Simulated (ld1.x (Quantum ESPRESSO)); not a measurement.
How hard is this Po TM potential?

polonium (Po), norm-conserving Troullier–Martins (Kleinman–Bylander form), made with ld1.x (Quantum ESPRESSO) 7.5 (PBE, scalar-relativistic). Core [Xe] 4f14 5d10, reference 6s2 6p3 (charge +1). Waves: 6s (bound): rc 1.50 bohr; 6p (bound): rc 1.95 bohr. Local part: all-electron potential smoothed inside 1.25 bohr (lloc = -1). Core correction: none.

The pseudo-atom Hamiltonian at the reference potential is diagonalised in spherical Bessel functions j_l(qr) that vanish at 20 bohr, with q² up to the cutoff. All-electron valence levels (Ry): 6s -1.8361, 6p -0.9533.

**Question.** How do the lowest levels (Ry) of each channel move with the cutoff, and are there ghosts?

**Answer.**

| cutoff (Ry) | s #1 | s #2 | s #3 | p #1 | p #2 | d #1 | f #1 | Σ f·Δε (mRy) |
| --- | --- | --- | --- | --- | --- | --- | --- | --- |
| 8 | -1.8900 | -0.3737 | -0.1216 | -0.9393 | -0.2220 | -0.9817 | -0.0618 | 149.7 |
| 12 | -3.2163 | -1.1921 | -0.3492 | -0.9506 | -0.2222 | -1.5846 | -0.0621 | 1296.2 |
| 18 | -8.1246 | -1.6835 | -0.3708 | -1.2672 | -0.9094 | -2.4982 | -0.0624 | 437.0 |
| 30 | -13.2295 | -1.8133 | -0.3798 | -5.7821 | -0.9526 | -3.6668 | -0.0629 | 47.6 |
| 40 | -14.9506 | -1.8297 | -0.3805 | -7.1882 | -0.9528 | -4.3100 | -0.0630 | 14.1 |
| 50 | -15.3945 | -1.8304 | -0.3813 | -7.8585 | -0.9531 | -4.5927 | -0.0632 | 12.0 |
| 60 | -15.5126 | -1.8327 | -0.3827 | -8.1264 | -0.9532 | -4.7054 | -0.0632 | 7.0 |
| 80 | -15.5883 | -1.8343 | -0.3840 | -8.3387 | -0.9532 | -4.7787 | -0.0633 | 3.6 |
| 110 | -15.6279 | -1.8355 | -0.3840 | -8.3773 | -0.9533 | -4.7955 | -0.0633 | 1.3 |
| 140 | -15.6309 | -1.8357 | -0.3841 | -8.3792 | -0.9533 | -4.7967 | -0.0633 | 0.9 |
| 180 | -15.6312 | -1.8360 | -0.3841 | -8.3795 | -0.9533 | -4.7967 | -0.0633 | 0.2 |
| 400 | -15.6315 | -1.8361 | -0.3842 | -8.3795 | -0.9533 | -4.7967 | -0.0633 | 0.0 |

Result: ghost states, extra bound levels that the all-electron valence spectrum of the same l lacks: s at -212.7 eV, p at -114.0 eV, d at -65.3 eV, d at -4.4 eV (a true bound ghost makes a file unfit for plane-wave use); 10 mRy is reached at 55 Ry and 1 mRy at 140 Ry.

Run time: the calculation behind this needed 1.6 s of wall time on one thread (processor not recorded).
